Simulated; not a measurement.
A nudged elastic band was laid between two geometries of CH5Ga + ClH (9 atoms, charge 0, multiplicity 1).

Level of theory: RKS B3LYP-D4/def2-SVP.

```json
{"movable images": "7", "climbing image": "yes", "spring": "5.0 eV/Å²", "optimiser": "quadratic models (default)", "start path": "through a guess of the saddle point", "force threshold": "0.03 eV/Å", "iteration limit": "60", "end points": "relaxed"}
```

Initial state:

```xyz
9
Properties=species:S:1:pos:R:3
Ga -0.046 0.251 0.069
H -0.118 0.564 1.622
H 1.352 0.367 -0.653
C -1.725 0.045 -0.965
H -2.497 -0.483 -0.383
H -2.123 1.045 -1.214
H -1.561 -0.493 -1.912
Cl 0.223 -2.534 0.789
H 0.184 -2.156 2.025
```

Final state:

```xyz
9
Properties=species:S:1:pos:R:3
Ga 0.144 -0.598 -0.454
H -0.317 0.229 2.115
H 1.466 0.240 -0.446
C -1.690 -0.078 -0.930
H -2.418 -0.709 -0.398
H -1.880 0.982 -0.700
H -1.836 -0.225 -2.014
Cl 0.425 -2.713 0.027
H -0.205 -0.522 2.179
```

Problem. What changes between the two ends?

Solution. Bonds broken: Ga1–H2, Cl8–H9. Bonds formed: Ga1–Cl8, H2–H9. CH5Ga + ClH becomes CH4ClGa + H2.

Problem. What energy profile does the band end with?

Solution. The forces met the threshold. The highest image is number 4 of 0 to 8, 0.208 eV above the first end and 1.239 eV above the last; the last end lies 1.031 eV below the first. A vibrational analysis at the climbing image gives one clearly imaginary mode, 770i cm⁻¹: a first-order saddle point. The orbitals stay closed-shell, which can raise the energy where a bond breaks towards radicals; this wasn't checked here.

```tsv
image	path coordinate (Å)	energy (eV)	Ga1–H2 (Å)	Cl8–H9 (Å)	Ga1–Cl8 (Å)
0	0.00	0.000	1.59	1.29	2.89
1	0.36	0.011	1.59	1.29	2.89
2	0.72	0.034	1.60	1.30	2.91
3	1.08	0.092	1.62	1.34	2.81
4	1.44	0.208	1.70	1.50	2.60
5	1.88	-0.293	1.92	1.90	2.38
6	2.33	-0.833	2.21	2.31	2.24
7	2.77	-1.007	2.51	2.75	2.20
8	3.21	-1.031	2.74	3.13	2.19
```

Problem. What is the geometry of the highest image?

Solution. 
```xyz
9
Properties=species:S:1:pos:R:3:forces:R:3
Ga 0.013 -0.055 -0.023 0.00 0.00 0.00
H -0.137 -0.070 1.674 0.00 0.00 0.00
H 1.458 0.361 -0.433 0.00 0.00 0.00
C -1.728 0.006 -0.931 -0.01 0.01 0.00
H -2.464 -0.606 -0.390 0.00 0.00 0.00
H -2.096 1.045 -0.973 0.00 -0.01 0.00
H -1.638 -0.369 -1.961 0.00 -0.01 -0.01
Cl 0.255 -2.495 0.842 0.00 -0.01 0.00
H 0.025 -1.210 1.573 0.00 0.01 0.00
```

Problem. What are the harmonic wavenumbers there?

Solution. 770i, 72, 113, 239, 374, 531, 575, 660, 756, 805, 1013, 1063, 1225, 1329, 1427, 1432, 1676, 1998, 3035, 3128, 3149 cm⁻¹.

The run took 3.4 min on 2 threads of Intel(R) Xeon(R) Platinum 8259CL CPU @ 2.50GHz (Skylake/Cascade Lake), with other jobs on the host, peak memory 0.25 GiB.
